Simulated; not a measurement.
`C[Si](F)(Cl)Br` → `F[Si]Cl` + `CBr` at 700 K and 1 bar (silylene formation by 1,1-elimination).

Computed with an electronic-structure code on PBE0-D4/def2-TZVP structures; ΔE is electronic, products minus reactants. CBS: MP2 limit from def2 TZ/QZ plus the TZ coupled-cluster correction, frozen cores. This one scheme is used for every species. For Br outer-core shells are correlated without core-valence functions, which leaves a few kJ/mol of doubt a bond. Scalar relativity is left out up to krypton.

| species | CCSD(T)/CBS energy (Eh) | H − E (kJ/mol) | S (J/(mol·K)) |
| --- | --- | --- | --- |
| `C[Si](F)(Cl)Br` | -3462.01883 | 184.1 | 462.5 |
| `F[Si]Cl` | -848.72390 | 42.9 | 319.9 |
| `CBr` | -2613.17401 | 130.7 | 291.4 |

H − E and S are ideal-gas, rigid-rotor, harmonic terms from PBE0-D4/def2-TZVP, for one conformer and one mirror image of each species. 1 Eh = 2625.50 kJ/mol, R = 8.31446 J/(mol·K).

By hand: ΔE, ΔH, ΔS and ΔG.

ΔE = (-848.72390) + (-2613.17401) − (-3462.01883) = 0.12092 Eh = 317.5 kJ/mol. Δ(H − E) = 42.9 + 130.7 − 184.1 = -10.5, so ΔH = 307.0 kJ/mol. ΔS = 319.9 + 291.4 − 462.5 = 148.8 J/(mol·K). ΔG = 307.0 − 700 × (148.8)/1000 = 202.8 kJ/mol.

By hand: the equilibrium constant, and the temperature at which ΔG would vanish if ΔH and ΔS stayed fixed.

log₁₀ K = −ΔG/(RT ln 10) = -15.1. ΔG = 0 at ΔH/ΔS = 2063 K.

The number of gas molecules changes by +1, which sets the sign of ΔS. A doubt of 5 kJ/mol in ΔE shifts log₁₀ K by 0.4 here. Other conformers and mirror images would add mixing entropy, several J/(mol·K) or more a flexible species. These are equilibria of isolated gas molecules and say nothing of rates. Largest T1 diagnostic: 0.014 (customary marks: 0.02 for closed shells, 0.045 for open ones).

Wall-clock times of runs on species here (3 to 8 atoms): PBE0-D4/def2-TZVP relaxation (3 runs), 6 to 30 s each; PBE0-D4/def2-TZVP vibrational analysis (3 runs), 9.5 s to 2.5 min each. They ran on 2 to 4 threads of AMD EPYC 7R13 (where recorded). Some hosts were shared, and the program was a development build.
